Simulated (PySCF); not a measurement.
Magnetic shielding above rings: a mixed set.

Probes without a nucleus sit at each ring's centroid and 1 Å off its mean plane on both sides; NICS is minus the shielding there, NICSzz its component along the normal. Level: GIAO PBE0/pcSseg-1 (PySCF, non-relativistic, gas phase) on the GFN2-xTB geometries, one conformer each. Atom numbers follow the mapped SMILES.

Question: Order these rings by mean NICS(1)zz, lowest (most negative) first (ppm).
A. ring C3–C4–C5–C6–C8–C9 in `[CH3:1][CH2:2][c:3]1[cH:4][cH:5][c:6]([F:7])[cH:8][c:9]1[CH3:10]`
B. ring C1–C2–P3–C9–C10 in `[CH:1]1=[CH:2][P:3]([N:4]2[CH2:5][CH2:6][CH2:7][CH2:8]2)[CH2:9][CH2:10]1`
C. ring C3–C4–P6–C9–C10 in `[CH2:1]=[CH:2][C:3]1=[C:4]([CH3:5])[P:6]([NH:7][CH3:8])[CH2:9][CH2:10]1`
D. ring C2–C3–N4–S5–C6 in `[CH3:1][c:2]1[cH:3][n:4][s:5][cH:6]1`
E. ring C2–C3–C4 in `[CH2:1]=[C:2]1[CH2:3][C@@:4]1([CH:5]=[O:6])[C:7]([NH2:8])=[O:9]`
F. ring Si3–C5–C6–C8–C9 in `[CH3:1][NH:2][Si@@:3]1([F:4])[CH:5]=[C:6]([CH3:7])[CH2:8][CH2:9]1`
G. ring C5–C6–C7–C8–C9–C10 in `[N:1]#[C:2][CH2:3][PH:4][CH:5]1[CH2:6][CH2:7][CH2:8][CH2:9][CH2:10]1`

Answer: D (-29.6), A (-26.7), E (-20.9), B (-6.4), F (-3.8), C (-1.7), G (3.2).

| SMILES | ring | NICS(0) | NICS(1) | NICS(1)zz | HOMA | rms pucker (Å) | ring atoms with four or more neighbours |
| --- | --- | --- | --- | --- | --- | --- | --- |
| Cc1cnsc1 | 5-membered ring with N and S; formal bonds all aromatic | -12.7 | -12.1 | -29.6 | – | 0.00 | 0 |
| CCc1ccc(F)cc1C | 6-membered carbocycle; formal bonds all aromatic | -10.2 | -11.3 | -26.7 | 0.99 | 0.00 | 0 |
| C=C1C[C@@]1(C=O)C(N)=O | 3-membered carbocycle; formal bonds all single | -30.9 | -7.7 | -20.9 | – | 0.00 | 2 |
| C1=CP(N2CCCC2)CC1 | 5-membered ring with P; formal bonds 1 double, 4 single | -3.8 | -4.1 | -6.4 | – | 0.01 | 2 |
| CN[Si@@]1(F)C=C(C)CC1 | 5-membered ring with Si; formal bonds 1 double, 4 single | -3.4 | -3.9 | -3.8 | – | 0.04 | 3 |
| C=CC1=C(C)P(NC)CC1 | 5-membered ring with P; formal bonds 1 double, 4 single | -3.1 | -4.0 | -1.7 | – | 0.14 | 2 |
| N#CCPC1CCCCC1 | 6-membered carbocycle; formal bonds all single | -2.4 | -2.4 | 3.2 | – | 0.24 | 6 |

NICS(0) gives another order. The isotropic NICS(1) gives another order. HOMA uses Krygowski's 1993 parameters; it is left out where a ring has a four-coordinate atom, a triple bond, no multiple bond or a kind of bond without parameters. NICS(1) and NICS(1)zz are means over the two faces.

Cost: 7 timed runs behind this (PBE0/pcSseg-1 NMR shielding; inputs of 11 to 24 atoms) took 14 to 87 s of wall time each (median 52 s), on one thread of various Arm Neoverse and Intel Xeon processors (where recorded). Some hosts were shared with other jobs, which can slow a run.
